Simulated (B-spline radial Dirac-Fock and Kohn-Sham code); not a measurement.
**Cross section and asymmetry of the 5p3/2 subshell of Cm²⁺**

System: curium as Cm²⁺, configuration [Rn] 5f8. The computed 5p3/2 threshold is 259.9 eV; without correlation, outer thresholds are uncertain by 1 to 2 eV. With an open shell the threshold is an average over the terms of the final ion.

These are calculated numbers from a radial finite-basis atomic code; the model is Dirac-Hartree-Slater photoionisation with all multipoles and Dirac-Fock thresholds. Interchannel coupling and autoionising resonances are not included, so magnitudes near threshold are approximate.

Question: How do σ and β run from threshold to 400 eV kinetic energy?

Answer: The cross section shows no minimum in this range. It is largest at the lowest energy, 0.337 Mb. β ranges from -0.63 (at 42.8 eV) to 0.42.

```csv
kinetic energy (eV),σ (Mb),β
1.5,0.337,-0.39
1.9,0.336,-0.39
2.3,0.335,-0.40
2.9,0.334,-0.41
3.7,0.332,-0.42
4.6,0.330,-0.44
5.7,0.327,-0.45
7.2,0.324,-0.47
9.0,0.319,-0.48
11.2,0.314,-0.50
14.0,0.309,-0.52
17.5,0.303,-0.54
21.9,0.293,-0.57
27.4,0.282,-0.60
34.2,0.271,-0.62
42.8,0.259,-0.63
53.5,0.247,-0.63
66.9,0.234,-0.61
83.7,0.221,-0.56
104.7,0.207,-0.49
130.9,0.192,-0.39
163.6,0.176,-0.27
204.6,0.159,-0.12
255.8,0.142,0.06
319.9,0.124,0.24
400.0,0.107,0.42
```

Run: 15 s of CPU time on 1 thread of Neoverse-N1 (shared host), peak memory 0.47 GiB.
